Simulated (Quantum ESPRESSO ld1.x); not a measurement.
The plutonium ion Pu42+, 52 electrons, occupied as [Kr] 4d10 4f6. Calculated with ld1.x of Quantum ESPRESSO 7.5: Dirac Kohn-Sham, LDA (Slater exchange, VWN5 correlation), spin-unpolarised, spherical densities, point nucleus; open shells are shared between the two j in proportion to 2j + 1.

Unscreened Slater integrals over Kohn-Sham orbitals (hartree). Large and small components are both included.

\begin{tabular}{lr}
integral & value \\ \hline
F0(4f7/2,4f7/2) & 2.9947 \\
F2(4f7/2,4f7/2) & 1.5991 \\
F4(4f7/2,4f7/2) & 1.0469 \\
F6(4f7/2,4f7/2) & 0.76705 \\
F0(4f7/2,4f5/2) & 3.0135 \\
F2(4f7/2,4f5/2) & 1.6059 \\
F4(4f7/2,4f5/2) & 1.0506 \\
G2(4f7/2,4f5/2) & 1.5876 \\
G4(4f7/2,4f5/2) & 1.0391 \\
G6(4f7/2,4f5/2) & 0.76127 \\
F0(4f7/2,4d5/2) & 2.8480 \\
F2(4f7/2,4d5/2) & 1.4167 \\
F4(4f7/2,4d5/2) & 0.91893 \\
G1(4f7/2,4d5/2) & 1.4423 \\
G3(4f7/2,4d5/2) & 0.99761 \\
G5(4f7/2,4d5/2) & 0.73369 \\
F0(4f7/2,4d3/2) & 2.8907 \\
F2(4f7/2,4d3/2) & 1.4463 \\
G3(4f7/2,4d3/2) & 1.0294 \\
G5(4f7/2,4d3/2) & 0.75437 \\
F0(4f5/2,4f5/2) & 3.0328 \\
F2(4f5/2,4f5/2) & 1.6134 \\
F4(4f5/2,4f5/2) & 1.0548 \\
F0(4f5/2,4d5/2) & 2.8638 \\
F2(4f5/2,4d5/2) & 1.4160 \\
F4(4f5/2,4d5/2) & 0.91567 \\
G1(4f5/2,4d5/2) & 1.4248 \\
G3(4f5/2,4d5/2) & 0.98597 \\
G5(4f5/2,4d5/2) & 0.72520 \\
F0(4f5/2,4d3/2) & 2.9073 \\
F2(4f5/2,4d3/2) & 1.4466 \\
G1(4f5/2,4d3/2) & 1.5015 \\
G3(4f5/2,4d3/2) & 1.0305 \\
F0(4d5/2,4d5/2) & 2.7688 \\
F2(4d5/2,4d5/2) & 1.4086 \\
F4(4d5/2,4d5/2) & 0.95692 \\
F0(4d5/2,4d3/2) & 2.8059 \\
F2(4d5/2,4d3/2) & 1.4228 \\
G2(4d5/2,4d3/2) & 1.4107 \\
G4(4d5/2,4d3/2) & 0.95882 \\
F0(4d3/2,4d3/2) & 2.8454 \\
F2(4d3/2,4d3/2) & 1.4410 \\
\end{tabular}

Time and hardware: the calculation behind this needed 0.68 s of wall time on one thread (processor not recorded).
